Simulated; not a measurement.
Reactions of CH₉BSi₂ (`C[SiH2]B[SiH3]`).

Gas-phase electronic energies from the program, PBE0-D4/def2-TZVP geometries. CCSD(T)/CBS is the MP2 limit (def2-TZVPP, def2-QZVPP) plus CCSD(T) − MP2 in def2-TZVPP, frozen cores. This one scheme is used for every species. DFT in def2-TZVPP. For Br outer-core shells are correlated without core-valence functions, which leaves a few kJ/mol of doubt a bond. Scalar relativity is left out up to krypton. One conformer a species, not always the lowest.

```csv
reaction,CCSD(T)/CBS(def2) (eV)
`C[SiH2]B[SiH3]` + `[SH][Zn][Cl]` → `C[S][Zn][Cl]` + `[SiH3]B[SiH3]`,?
`C[SiH2]B[SiH3]` + H₂S → `[SiH3]S` + `B[SiH2]C`,-0.64
`C[SiH2]B[SiH3]` + CH₃OH → `COB[SiH3]` + `C[SiH3]`,-1.70
`C[SiH2]B[SiH3]` + `OCF` → `FCOB[SiH3]` + `C[SiH3]`,-1.48
`C[SiH2]B[SiH3]` + `C[Si](O)(O)Br` → `C[Si](O)(Br)O[SiH3]` + `B[SiH2]C`,-1.18
`C[SiH2]B[SiH3]` + `O[SiH3]` → `[SiH3]BO[SiH3]` + `C[SiH3]`,?
`C[SiH2]B[SiH3]` + `F[SiH2]O[SiH2]F` → `C[SiH2]O[SiH2]F` + `F[SiH2]B[SiH3]`,0.17
`C[SiH2]B[SiH3]` + `COB(O)S` → `COB(S)O[SiH3]` + `B[SiH2]C`,-0.97
```

Problem. Fill in the missing values. (Estimate.)

Solution. Computed: `C[SiH2]B[SiH3]` + `[SH][Zn][Cl]` → `C[S][Zn][Cl]` + `[SiH3]B[SiH3]`: +0.68 eV; `C[SiH2]B[SiH3]` + `O[SiH3]` → `[SiH3]BO[SiH3]` + `C[SiH3]`: -1.55 eV.

Largest T1 diagnostic: 0.014, for `COB[SiH3]`.

Wall times of runs on species here: PBE0-D4/def2-TZVP vibrational analysis (17 runs), 2.9 s to 4.7 min each. They ran on 2 to 4 threads of various AMD EPYC, Arm Neoverse and Intel Xeon processors (where recorded), plus one NVIDIA H100 GPU for one of the runs. Some shared hosts and GPUs; development build.
